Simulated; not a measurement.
## Molecular dynamics of C$_{2}$HFZn

input.yaml

```yaml
crystal:
  periodic: [false, false, false]
  atoms:
    - { symbol: C, position_ang: [1.009704, 0.88019, 0.896597] }
    - { symbol: C, position_ang: [0.242332, 0.210985, 0.206762] }
    - { symbol: Zn, position_ang: [-0.920514, -0.802605, -0.822445] }
    - { symbol: F, position_ang: [-2.01767, -1.758521, -1.784582] }
    - { symbol: H, position_ang: [1.686148, 1.469951, 1.503668] }
basis:
  gaussian: { orbitals: def2-SVP }
hamiltonian:
  xc: pbe
  dispersion: d4
md:
  timestep: 0.5
  n_steps: 150
  ensemble: nvt_nose_hoover
  temperature: 400.0
  initial_velocities: maxwell_boltzmann
  seed: 9245
  nose_hoover: { tau: 20.0, chain_length: 3 }
```

Launched with:

```bash
$ dft run input.yaml --threads 1 --pin off --max-ram 2048MiB --backend cpu --events-out ev --progress --plain --runs-dir out
```

It starts from a relaxed structure.

Output, in part (step lines, the closing report, with atoms numbered from 0):

```
md step     0: t =     0.00 fs  T =   400.0 K  F+E_penalty+E_count = -53202.34892631 eV  E_kin = 0.155112 eV  conserved = -53202.19381431 eV  (27 SCF iters)
md step     1: t =     0.50 fs  T =   381.8 K  F+E_penalty+E_count = -53202.34160469 eV  E_kin = 0.148071 eV  conserved = -53202.19353515 eV  (30 SCF iters)
md step     2: t =     1.00 fs  T =   335.9 K  F+E_penalty+E_count = -53202.32330016 eV  E_kin = 0.130243 eV  conserved = -53202.19306861 eV  (30 SCF iters)
md step     3: t =     1.50 fs  T =   279.7 K  F+E_penalty+E_count = -53202.30101501 eV  E_kin = 0.108468 eV  conserved = -53202.19259085 eV  (30 SCF iters)
md step     4: t =     2.00 fs  T =   232.1 K  F+E_penalty+E_count = -53202.28213126 eV  E_kin = 0.090009 eV  conserved = -53202.19222980 eV  (30 SCF iters)
md step     5: t =     2.50 fs  T =   207.5 K  F+E_penalty+E_count = -53202.27231523 eV  E_kin = 0.080462 eV  conserved = -53202.19205979 eV  (30 SCF iters)
md step     6: t =     3.00 fs  T =   212.7 K  F+E_penalty+E_count = -53202.27425775 eV  E_kin = 0.082497 eV  conserved = -53202.19211167 eV  (30 SCF iters)
md step     7: t =     3.50 fs  T =   245.8 K  F+E_penalty+E_count = -53202.28714157 eV  E_kin = 0.095323 eV  conserved = -53202.19237913 eV  (29 SCF iters)
[... lines left out ...]
Total energy: -53202.30614892 eV, -1955.1486891545 hartree
Atom 0 at     1.059596     0.891496     0.761887 Å, force    -0.573345    -0.503215    -0.361358 eV/Å
Atom 1 at     0.195469     0.181415     0.226028 Å, force     1.146279     0.974294     0.845255 eV/Å
Atom 2 at    -0.952715    -0.814829    -0.762738 Å, force    -0.319623    -0.307287    -0.470503 eV/Å
Atom 3 at    -1.916218    -1.706825    -1.902225 Å, force    -0.158233    -0.115772    -0.011908 eV/Å
Atom 4 at     1.826515     1.506123     1.223880 Å, force    -0.095078    -0.048020    -0.001486 eV/Å
Dipole moment:     0.224522     0.206806     0.277950 e Å
```

The steps, from the saved trajectory:

```csv
time (fs),T (K),potential energy less start (eV),conserved less start (meV/atom)
0,400,0.000,0.00
2.5,207,0.077,0.35
5,377,0.011,0.02
7.5,179,0.092,0.41
10,341,0.030,0.03
12.5,140,0.114,0.37
15,339,0.041,0.02
17.5,144,0.127,0.47
20,360,0.052,0.04
22.5,155,0.145,0.43
25,411,0.060,0.01
27.5,161,0.178,0.59
30,421,0.097,0.10
32.5,125,0.232,0.60
35,451,0.121,-0.01
37.5,94,0.279,0.83
40,448,0.156,0.20
42.5,88,0.307,0.77
45,546,0.136,0.04
47.5,174,0.295,1.01
50,603,0.134,0.20
52.5,192,0.302,0.89
55,725,0.098,0.00
57.5,272,0.284,1.06
60,695,0.120,0.27
62.5,304,0.275,0.91
65,847,0.060,0.03
67.5,376,0.244,1.13
70,809,0.062,0.21
72.5,383,0.219,0.85
75,787,0.043,0.04
```

The run went to its last step. The conserved energy stayed within 1.2 meV per atom of its start (net change 0.035 meV per atom), so the integration is sound. The mean temperature of the second half is 17 % above the set value. A run of 0.075 ps of so small a system gives no equilibrium averages.

The same pairs are bonded in the first frame and the last. Pairs count as bonded within 1.25 times the sum of covalent radii (0.12 Å more for H–H).

Last frame:

```xyz
5
Properties=species:S:1:pos:R:3
C 1.060 0.891 0.762
C 0.196 0.181 0.226
Zn -0.953 -0.815 -0.763
F -1.916 -1.707 -1.902
H 1.827 1.506 1.224
```

Run time: 4.8 min on 1 thread of Arm Neoverse V2, with other jobs on the host, peak memory 0.13 GiB.
